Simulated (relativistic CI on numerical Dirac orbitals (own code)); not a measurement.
## Fr³²⁺: q coefficients and field-shift factors

Method of calculation: Dirac-Coulomb-Breit CI, KLI orbitals optimised for each configuration, derivatives by finite differences, unscaled Slater integrals, QED left out (own radial code, finite nucleus).

Configuration list (outside the closed core [Ar] 3d10 4p6 4d10): 4s2.4f9, 4s.4f10, 4f11. Levels of other configurations are missing.

With x = (α/α₀)² − 1 an excitation energy changes as ω = ω₀ + qx; K = 2q/ω₀ is the relative enhancement. Terms are leading LS components, so labels can repeat. The field-shift factor is F = δν/δ⟨r²⟩ for the transition from the lowest level.

Lowest level 4s2.4f9 6H°_15/2.

```
           Level  ω₀ (cm⁻¹)  q (cm⁻¹)  F (GHz/fm²)
 4s2.4f9 4F°_9/2    29956.8     -3290        0.255
4s2.4f9 4G°_11/2    34356.6      6643            1
4s2.4f9 6H°_13/2    51154.6     61450         4.94
 4s2.4f9 4D°_3/2    54211.3     -5022        0.538
4s2.4f9 6F°_11/2    69139.7     64750         5.46
4s2.4f9 6H°_15/2    72517.2     39350         3.87
 4s2.4f9 6F°_7/2    75138.7     44190         4.17
 4s2.4f9 6H°_9/2    75854.2     65760         5.62
 4s2.4f9 2D°_5/2    77954.5     20190         2.62
 4s2.4f9 4G°_7/2    78592.8     51720         4.72
 4s2.4f9 4D°_1/2    92357.2     60910         5.57
 4s2.4f9 6F°_5/2    92910.6     66990         5.98
4s2.4f9 4K°_17/2    93742.3     45970         4.73
4s2.4f9 4M°_21/2    96267.9     48190            5
4s2.4f9 4L°_19/2    99165.7     47200         4.95
4s2.4f9 4H°_13/2   111329.9     57300         5.74
 4s2.4f9 4P°_5/2   111958.2     63910         6.12
4s2.4f9 2H°_11/2   117913.3     58140         5.88
 4s2.4f9 2H°_9/2   118527.9     64080         6.27
4s2.4f9 4G°_11/2   122240.9     96480         8.49
 4s2.4f9 4P°_3/2   122531.0     69320         6.66
 4s2.4f9 4D°_7/2   123939.0     73650         6.97
4s2.4f9 2K°_15/2   128023.3     55470         5.95
```

At this charge energies of transitions that change n are usually good to better than 1 %, and those within a shell (Δn = 0) to a few per cent. Terms inside the open d or f shell come out 10 to 20 % too wide with unscaled integrals.

(1) Which transition from the lowest level has the largest |K|?

Results:

(1) 4s2.4f9 6H°_13/2 at 51154.6 cm⁻¹, K = 2.4.
